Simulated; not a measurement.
The numbers below are computed, except where a source is named.
F2+, 7 electrons, occupied as [He] 2s2 2p3 (the NIST ground configuration).

Code: a radial shooting solver on a logarithmic mesh with Libxc functionals. Model: non-relativistic Kohn-Sham, revTPSS, spin-polarised, spherical densities, point nucleus; open shells are filled with parallel spins first; meta-GGA in the generalised Kohn-Sham scheme.

Energy parts (hartree):
| part | energy |
|---|---|
| total | -97.80183 |
| kinetic | 97.61551 |
| electron-nucleus | -223.76992 |
| Hartree | 37.73728 |
| exchange-correlation | -9.38470 |

Orbitals (lengths in bohr, moments of r in powers of bohr; r(90%) holds 90 % of the orbital's charge):
orbital	occ.	eigenvalue (hartree)	r(90%)
1s up	1	-26.26698	0.315
1s down	1	-26.15750	0.313
2s up	1	-2.62752	1.42
2s down	1	-2.33863	1.48
2p up	3	-1.90357	1.47
2p down	0	-1.58885	1.59

The highest occupied level is 2p up at -51.799 eV. The spin density at the nucleus is 0.320 e/bohr^3 (1s -0.956, 2s 1.275), a Fermi contact field of 16.8 T. Spin moment in Bohr magnetons: 3. Virial ratio -V/T = 2.00191. The density falls to 0.001 e/bohr^3 at r = 2.44 bohr.

The run behind this took 0.14 s on one thread (processor not recorded).
